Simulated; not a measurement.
Reactions of CH₃AlF₂ (`F[CH](F)[AlH2]`).

Gas-phase electronic energies from the program, PBE0-D4/def2-TZVP geometries. CCSD(T)/CBS adds triple-zeta CCSD(T) − MP2 to the extrapolated MP2 energy (def2 sets, frozen cores). This one scheme is used for every species. Double bonds are as drawn, so ΔE can hold a change between cis and trans. Functionals use def2-TZVPP. For Se outer-core shells are correlated without core-valence functions, which leaves a few kJ/mol of doubt a bond. Scalar relativity is left out up to krypton. One conformer a species, not always the lowest. Close contacts that the SMILES don't draw, and that count in the energies: Al···F 1.96 Å in `F[CH](F)[AlH2]`; Al···F 1.99 Å in `F[CH](F)[AlH][SiH3]`.

| reaction | B2PLYP (kJ/mol) | CCSD(T)/CBS(def2) (kJ/mol) |
| --- | --- | --- |
| `F[CH](F)[AlH2]` + `C/N=C/[SeH]` → `C/N=C\[Se][AlH2]` + `FCF` | -151 | -158 |
| `F[CH](F)[AlH2]` + `C=C=N` → `C=C=[N][AlH2]` + `FCF` | -162 | -154 |
| `F[CH](F)[AlH2]` + `O[SiH2][AlH2]` → `[AlH2][O][SiH2][AlH2]` + `FCF` | -199 | -194 |
| `F[CH](F)[AlH2]` + `NCS` → `[AlH2][NH]CS` + `FCF` | -143 | -140 |
| `F[CH](F)[AlH2]` + `C=C[Si](N)(F)O[SiH3]` → `F[CH](F)[AlH][SiH3]` + `C=C[Si](N)(O)F` | 101 | 98 |
| `F[CH](F)[AlH2]` + `OC(F)CF` → `FCC(F)OC(F)F` + `[AlH3]` | 1 | 3 |
| `F[CH](F)[AlH2]` + `O[SiH](O)O` → `O[SiH](O)[O][AlH2]` + `FCF` | -199 | -196 |
| `F[CH](F)[AlH2]` + `FCCCF` → `FCC(CF)C(F)F` + `[AlH3]` | -2 | -8 |
| `F[CH](F)[AlH2]` + `[SiH3]O[SiH2]S` → `[AlH2][O][SiH2]S` + `FC(F)[SiH3]` | -62 | -59 |
| `F[CH](F)[AlH2]` + `C[SiH2][AlH][OH]` → `[OH][AlH][AlH2]` + `C[SiH2]C(F)F` | -3 | -4 |

Largest T1 diagnostic: 0.015, for `C=C=[N][AlH2]`.

Wall-clock times of runs on species here (4 to 15 atoms): PBE0-D4/def2-TZVPP single point (26 runs), 0.35 to 7.5 s each on 2 to 4 threads, plus one NVIDIA H100 GPU for 3 of the runs; PBE0-D4/def2-TZVP vibrational analysis (19 runs), 6 s to 3.8 min each on 2 to 4 threads, plus one NVIDIA H100 GPU for one of the runs. They ran on various AMD EPYC, Arm Neoverse and Intel Xeon processors (where recorded). Some hosts and some GPUs were shared, so the times are rough. The program was a development build.
